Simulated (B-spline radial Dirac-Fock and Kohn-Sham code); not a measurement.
## Ds⁶⁴⁺: scattering cross sections and density moments

System: darmstadtium as Ds⁶⁴⁺, configuration [Kr] 4d10 (predicted ground configuration).

Level of theory: Dirac-Fock densities; a radial B-spline solver.

```
Sum of ⟨r⟩                          : 6.724 bohr
Sum of ⟨r²⟩                         : 1.491 bohr²
Sum of ⟨1/r⟩                        : 987.92 per bohr
Langevin diamagnetic susceptibility : -1.18 × 10⁻⁶ cm³/mol
Lamb shielding (α²/3)Σ⟨1/r⟩         : 17540 ppm
```

Coherent scattering is the Thomson cross section weighted by f₀², without anomalous dispersion; incoherent scattering is Klein-Nishina weighted by S. The Lamb formula is the non-relativistic shielding expression. Electron correlation is left out. A dash stands where the photon energy is too low for the impulse approximation behind that column.

```tsv
hν (keV)	coherent (b)	incoherent (b)	incoherent per electron (b)
1	1405	–	–
5	1355	–	–
30	590.7	7.239	0.157
50	329.7	10.92	0.237
100	122.8	14.36	0.312
200	40.42	14.95	0.325
500	8.105	12.27	0.267
1000	2.249	9.378	0.204
```

Incoherent scattering overtakes coherent scattering between 200 and 500 keV.

Values without a named source are computed, but for edge energies of neutral atoms, which are taken from tables.
